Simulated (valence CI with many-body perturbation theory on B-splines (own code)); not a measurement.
Values are calculated unless marked as measured or tabulated.
## A CI+MBPT run for Rn³⁺

The program does CI of the valence electrons with many-body perturbation theory for a frozen closed Dirac-Fock core.

Command, and the settings that its task file holds:

```sh
python run_cv.py task.json out
```

```
atom Rn  Z=86  mass_number=222  rms_radius_fm=5.6915
core [Xe] 4f14 5d10 6s1
valence 6s2 6p3
avg = 1
basis = S
breit = 1
cap = 10000
capref = 1200
cscale = 1
de = 0.0
dress = 0
eps = 2e-08
h = 0.27
hh = 1
l2 = 3
lcore = 6
maxit = 60
n2 = 5
natural = 1
nlev = 20
nno = [3, 3, 3, 2, 1]
nroot = 26
nsp = [3, 3, 2, 1, 0]
pt2 = 1
qed = 1
rpa = 1
s1 = 1
s2 = 1
s3 = 1
screen = 1
tol = 2e-05
```

(1) What became of the run, and why?

Answers

(1) It gave no result: the perturbation theory needs a core of closed shells. The program said: "the core must hold closed shells only".
